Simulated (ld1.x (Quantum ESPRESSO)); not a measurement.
**Pseudopotential generation for actinium (Ac): ultrasoft, PBE, fully relativistic.**

| Property | Result |
| --- | --- |
| Element | Ac |
| Generator | ld1.x (Quantum ESPRESSO) 7.5 |
| Type | ultrasoft |
| Functional | PBE |
| Relativity | fully relativistic |
| Frozen core | [Xe] 4f14 5d10 6s2 |
| Valence charge | 9 |
| Reference configuration | 5f0 6p6 6d1 7s0 7p0 (charge +2) |
| Partial waves | 7s (bound, empty): rcut 3.20, rcutus 3.45 bohr; 7s channel at 1.25 Ry: rcut 3.20, rcutus 3.45 bohr; 6p (bound): rcut 2.45, rcutus 2.75 bohr; 7p (bound, empty): rcut 2.45, rcutus 2.75 bohr; 6d (bound): rcut 3.95, rcutus 4.25 bohr; 6d channel at 0.65 Ry: rcut 3.95, rcutus 4.25 bohr; 5f (bound, empty): rcut 1.65, rcutus 2.25 bohr; 5f channel at -0.1 Ry: rcut 1.65, rcutus 2.25 bohr |
| Local potential | all-electron potential smoothed inside 2.25 bohr (lloc = -1) |
| Core correction | a·sin(br)/r model core inside 1.20 bohr |
| Augmentation charge | PSQ, radius 1.50 bohr |

Open shells are filled in proportion to 2j + 1 (rel_dist='average').

All-electron outer shells of the reference configuration (PBE, scalar-relativistic, ld1.x):

| shell | level (eV) | outermost node (bohr) | outermost maximum (bohr) |
| --- | --- | --- | --- |
| 5d | -92.71 | 0.45 | 0.86 |
| 6s | -53.08 | 0.83 | 1.45 |
| 6p | -32.49 | 0.95 | 1.75 |
| 7s | -13.92 | 1.88 | 3.44 |
| 6d | -13.36 | 1.17 | 2.49 |
| 5f | -12.13 | 0.47 | 1.25 |
| 7p | -9.64 | 2.32 | 4.37 |

**Question.** Is the overlap operator S = 1 + Σ q|β⟩⟨β| positive definite (Bessel basis up to 400 Ry)?

**Answer.** No: its lowest eigenvalue is -0.041, in the s channel, so the generalised eigenproblem breaks down once the basis is large enough.

Test run stopped at test 1 of 7 (negative rho).

A Bessel basis up to 400 Ry misses an occupied level by 0.03 Ry, so cutoffs and ghosts were not judged. Its overlap operator is not positive definite in a basis up to 400 Ry (lowest eigenvalue s -0.04), so the file is unfit for use: the generalised eigenproblem breaks down once the basis is large enough, and its test numbers describe a broken file.

The run behind this took 2.6 s of wall time on one thread (processor not recorded).
